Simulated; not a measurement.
Computed with an electronic-structure code on PBE0-D4/def2-TZVP structures; ΔE is electronic, products minus reactants. CCSD(T)/CBS is the MP2 limit (def2-TZVPP, def2-QZVPP) plus CCSD(T) − MP2 in def2-TZVPP, frozen cores. This one scheme is used for every species. Functionals use def2-TZVPP. HSE06 is defined as in plane-wave codes. For Ge outer-core shells are correlated without core-valence functions, which leaves a few kJ/mol of doubt a bond. Scalar relativity is left out up to krypton. Each species was taken in one conformer, which may not be the lowest.

`CO[SiH](N)F` + `[OH][GeH3]` → `CO[SiH](F)[O][GeH3]` + NH₃  (ligand exchange at the Si–N bond)

`CO[SiH](N)F`:

```xyz
11

C    -0.182   -0.535   -1.824
O    -0.156   -0.689   -0.422
Si   -0.115    0.534    0.649
N     0.326   -0.138    2.130
F     0.914    1.620    0.071
H     0.608    0.139   -2.169
H    -1.149   -0.147   -2.161
H    -0.028   -1.517   -2.275
H    -1.389    1.269    0.792
H     0.155    0.330    3.002
H     1.016   -0.867    2.207
```

`[OH][GeH3]`:

Cartesian coordinates in Å:
```
O -0.390 0.244 1.292
Ge 0.214 -0.211 -0.322
H -0.978 1.002 1.267
H 1.118 -1.419 -0.061
H 1.003 0.961 -0.937
H -0.967 -0.578 -1.240
```

`CO[SiH](F)[O][GeH3]`:

```xyz
13

C    -1.612    0.619    1.551
O    -0.799    0.315    0.439
Si    0.705    0.883    0.186
F     1.579    0.587    1.488
O     1.313    0.125   -1.091
Ge    0.958   -1.443   -1.869
H    -1.139    0.304    2.486
H    -1.825    1.692    1.608
H    -2.557    0.085    1.438
H     0.735    2.343   -0.007
H     0.843   -2.518   -0.779
H    -0.351   -1.293   -2.654
H     2.151   -1.698   -2.796
```

NH₃:

```xyz
4

N     0.188   -0.135   -0.160
H     0.595    0.183    0.711
H    -0.186    0.680   -0.629
H    -0.597   -0.728    0.078
```

```json
{"level": "revPBE-D4", "ΔE (kcal/mol)": "-14.6"}
{"level": "ωB97M-V", "ΔE (kcal/mol)": "-16.0"}
{"level": "r2SCAN", "ΔE (kcal/mol)": "-15.8"}
{"level": "HSE06", "ΔE (kcal/mol)": "-14.5"}
{"level": "MP2/def2-SVP", "ΔE (kcal/mol)": "-16.6"}
{"level": "HF/def2-QZVPP", "ΔE (kcal/mol)": "-18.2"}
{"level": "SCS-MP2/def2-QZVPP", "ΔE (kcal/mol)": "-16.9"}
{"level": "HF/CBS(def2)", "ΔE (kcal/mol)": "-18.3"}
```

What does CCSD(T)/CBS give? (Best estimate.)

The program gave: -16.7 kcal/mol. The listed levels differ from it by 2.1, 0.7, 0.9, 2.2, 0.1, -1.5, -0.2, -1.6 kcal/mol.

Largest T1 diagnostic among the species: 0.012.

In def2-TZVPP, CCSD(T) changes the Hartree–Fock value by +0.9 kcal/mol (the triples alone add +0.1 kcal/mol) and MP2 changes it by +1.2 kcal/mol. From BLYP to BHLYP (50 % exact exchange), in def2-TZVPP and without D4, ΔE moves by −1.7 kcal/mol.

CCSD(T)/CBS has its own doubt, a few kJ/mol and more with outer-core shells, so smaller differences from it don't rank the levels.

Wall times of runs on species here (4 to 13 atoms): PBE0-D4/def2-TZVPP single point (4 runs), 0.4 to 4.3 s each on 2 to 4 threads, plus one NVIDIA H100 GPU for one of the runs; CCSD(T)/def2-SVP single point (4 runs), 0.45 to 5.5 s each on 2 to 4 threads, plus one NVIDIA H100 GPU for one of the runs; PBE0-D4/def2-TZVP relaxation (4 runs), 2.2 to 30 s each on 2 to 4 threads, plus one NVIDIA H100 GPU for one of the runs; PBE0-D4/def2-TZVP vibrational analysis (4 runs), 7.5 s to 1.9 min each on 2 to 4 threads, plus one NVIDIA H100 GPU for one of the runs. They ran on AMD EPYC 7R13 or Intel Xeon 6975P-C (where recorded). Some hosts and some GPUs were shared, and the program was a development build.
